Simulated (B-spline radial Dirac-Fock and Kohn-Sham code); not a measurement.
Scattering functions of Md⁵⁺

System: the Md⁵⁺ ion in the configuration [Rn] 5f10.

Input file task.json (cfg lists n, l and occupation; rrms is the nuclear radius in fm):

```json
{"items": [{
  "Z": 101,
  "q": 5,
  "cfg": [[1, 0, 2], [2, 0, 2], [2, 1, 6], [3, 0, 2], [3, 1, 6], [3, 2, 10], [4, 0, 2], [4, 1, 6], [4, 2, 10], [4, 3, 14], [5, 0, 2], [5, 1, 6], [5, 2, 10], [5, 3, 10], [6, 0, 2], [6, 1, 6]],
  "A": 258,
  "rrms": 5.8921,
  "do": ["scatter"],
  "s": [0.0, 0.07, 0.08, 0.1, 0.11, 0.13, 0.16, 0.18, 0.22, 0.26, 0.3, 0.36, 0.42, 0.49, 0.58, 0.69, 0.81, 0.95, 1.12, 1.32, 1.56, 1.84, 2.17],
  "pz": [0, 0.1, 0.2, 0.3, 0.4, 0.5, 0.6, 0.8, 1.0, 1.2, 1.4, 1.6, 1.8, 2.0, 2.5, 3.0, 4.0, 5.0, 7.0, 10.0, 15.0, 20.0, 30.0, 40.0, 60.0, 100.0],
  "hv_scatter": [2000, 10000, 17479.3, 20000, 30000, 50000, 100000, 200000]
}]}
```

Command: `python xray_run.py task.json out`

Level of theory: Dirac-Fock orbitals of the configuration average with a finite nucleus; a radial B-spline solver. f₀ is the Fourier transform of the spherical electron density, S the Waller-Hartree incoherent function, and s = sin θ/λ.

```
s (Å⁻¹)      f₀       S
      0  96.000   0.000
   0.07  94.551   1.456
   0.08  94.119   1.870
    0.1  93.107   2.808
   0.11  92.531   3.322
   0.13  91.252   4.415
   0.16  89.063   6.151
   0.18  87.458   7.331
   0.22  84.010   9.658
   0.26  80.395  11.894
    0.3  76.765  14.035
   0.36  71.530  17.109
   0.42  66.734  20.032
   0.49  61.783  23.217
   0.58  56.362  26.952
   0.69  50.885  31.121
   0.81  45.960  35.310
   0.95  41.217  39.765
   1.12  36.500  44.623
   1.32  31.932  49.571
   1.56  27.332  54.330
   1.84  22.874  58.645
   2.17  18.860  62.854
```

f₀ starts at the number of electrons, 96, and has fallen to half at s ≈ 0.76 Å⁻¹. The sum of ⟨r²⟩ over the electrons is 41.02 bohr².

Values without a named source are computed, but for edge energies of neutral atoms, which are taken from tables.
